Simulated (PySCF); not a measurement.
## [Tm(NCS)2]+ at several levels of theory

Computed with PySCF 2.14.0 (density fitting, no spin-orbit coupling) at the geometry relaxed with PBE0:

```xyz
7
[Tm(NCS)2]+ (singlet in the valence; each metal's 4f electrons, 12 of them, lie in its core potential, out of spins and levels)
Tm    0.0000    0.0000   -1.1117
N     1.7043    0.0000    0.0136
C     2.6335    0.0000    0.8062
S     3.8252    0.0000    1.8022
N    -1.7043    0.0000    0.0136
C    -2.6335    0.0000    0.8062
S    -3.8252    0.0000    1.8022
```

```json
{"level": "PBE0", "basis": "Tm lcecp-1-SVP with ECP58, N def2-SVP, C def2-SVP, S def2-SVP", "state": "singlet", "HOMO (eV)": "-11.10", "gap (eV)": "3.66", "charge on Tm1 (e)": "1.41", "population of f-type functions on Tm1 (polarisation alone where 4f lies in the core)": "0.04", "dipole about the centre of mass (D)": "6.34", "largest force component (eV/Å)": "0.01"}
{"level": "BLYP", "basis": "the same", "state": "singlet", "HOMO (eV)": "-9.81", "gap (eV)": "1.73", "charge on Tm1 (e)": "1.21", "population of f-type functions on Tm1 (polarisation alone where 4f lies in the core)": "0.04", "dipole about the centre of mass (D)": "5.39", "largest force component (eV/Å)": "0.74"}
{"level": "PBE0", "basis": "Tm lcecp-1-TZVP with ECP58, N def2-TZVP, C def2-TZVP, S def2-TZVP", "state": "singlet", "HOMO (eV)": "-11.06", "gap (eV)": "3.64", "charge on Tm1 (e)": "1.77", "population of f-type functions on Tm1 (polarisation alone where 4f lies in the core)": "0.04", "dipole about the centre of mass (D)": "6.34", "largest force component (eV/Å)": "0.42"}
```

In the lcecp rows the 4f levels are missing from HOMO and gap, and the state counts the valence alone.

Charges are Mulliken's, which hang on the basis. The relaxation used the grid (50, 194), these runs (75, 302) or, all-electron (x2c bases, spin-free X2C Hamiltonian), (99, 590).

Task: What does BP86 with Tm lcecp-1-SVP with ECP58, N def2-SVP, C def2-SVP, S def2-SVP give here?

Result: state singlet, HOMO (eV) -10.16, gap (eV) 2.23, charge on Tm1 (e) 1.25, population of f-type functions on Tm1 (polarisation alone where 4f lies in the core) 0.04, dipole about the centre of mass (D) 5.59, largest force component (eV/Å) 0.76. Time: 11 s on 2 threads of Intel(R) Xeon(R) Platinum 8488C (Sapphire Rapids) (shared host), from an already converged density.

In the first row's basis the gap widens with exact exchange: 1.7 to 2.2 eV for BLYP, BP86 (none); 3.7 eV for PBE0 (a fixed share).

An lcecp potential fixes the number of 4f electrons, so in runs with it no electron can move into or out of that shell.
